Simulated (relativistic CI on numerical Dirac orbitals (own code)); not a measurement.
## Sg LXXXII: sensitivity of the levels to the model

Base calculation: Dirac-Coulomb-Breit CI, orbitals from a KLI potential per configuration, model QED, unscaled Slater integrals.

CI space (outside the closed core [Ne]): 3s²3p⁶3d⁷, 3s²3p⁵3d⁸, 3s²3p⁴3d⁹, 3s3p⁶3d⁸, 3p⁶3d⁹, 3s3p⁵3d⁹, 3s²3p⁶3d⁶4s, 3s²3p⁶3d⁶4p, 3s²3p⁴3d⁸4s, 3s²3p⁶3d⁶4d, 3s²3p⁵3d⁷4s, 3s²3p⁶3d⁶4f, 3s²3p⁴3d⁸4p, 3s²3p⁶3d⁵4s², 3s²3p⁵3d⁷4p, 3s²3p⁶3d⁶5s. Levels of other configurations are missing.

Variants: (1) P86 correlation estimate; (2) only the first 3 configurations. Shifts of the energy above 3s²3p⁶3d⁷ ⁴F9/2, in eV, for the lowest level and the first level of each name with at least 55 % of one term (blank where a level changes its place among those of its configuration and J or its character, or is not in the variant):

```csv
Level,Base,Δ(1),Δ(2)
3s²3p⁶3d⁷ ⁴F9/2,0.00,0.00,0.00
3s²3p⁶3d⁷ ⁴F7/2,372.96,0.00,-0.17
3s²3p⁶3d⁷ ²H11/2,393.06,0.00,-0.20
3s²3p⁶3d⁷ ²F7/2,408.10,0.00,+0.02
3s²3p⁶3d⁷ ²F5/2,413.87,0.00,+0.03
3s²3p⁶3d⁷ ²D3/2,445.81,0.00,+0.09
3s²3p⁶3d⁷ ⁴F5/2,755.99,0.00,-0.25
3s²3p⁵3d⁸ ⁴G°11/2,932.09,+0.41,-0.20
3s²3p⁵3d⁸ ⁴F°9/2,961.61,+0.41,+0.46
3s²3p⁵3d⁸ ²P°1/2,983.17,+0.41,+0.65
3s²3p⁵3d⁸ ²P°3/2,1008.04,+0.41,+1.06
3s²3p⁵3d⁸ ⁴G°9/2,1316.16,+0.41,-0.06
3s²3p⁵3d⁸ ²H°11/2,1345.75,+0.41,-0.07
3s²3p⁵3d⁸ ²G°9/2,1379.22,+0.41,+0.47
```

At this charge energies of transitions that change n are usually good to better than 1 %, and those within a shell (Δn = 0) to a few per cent.

Ionisation energy from the two ground configurations alone: base 11297.8 eV; P86 correlation estimate 11300.1 eV. The NIST ASD value (theoretical) is 11300 eV.

LS names give the leading component of a level, which can be under half, so a name can repeat, a term be missing and a line seem to break the LS rules.

Run times: 3 timed runs behind this needed 0.25 to 3.1 s of wall time each, on one thread (processor not recorded).
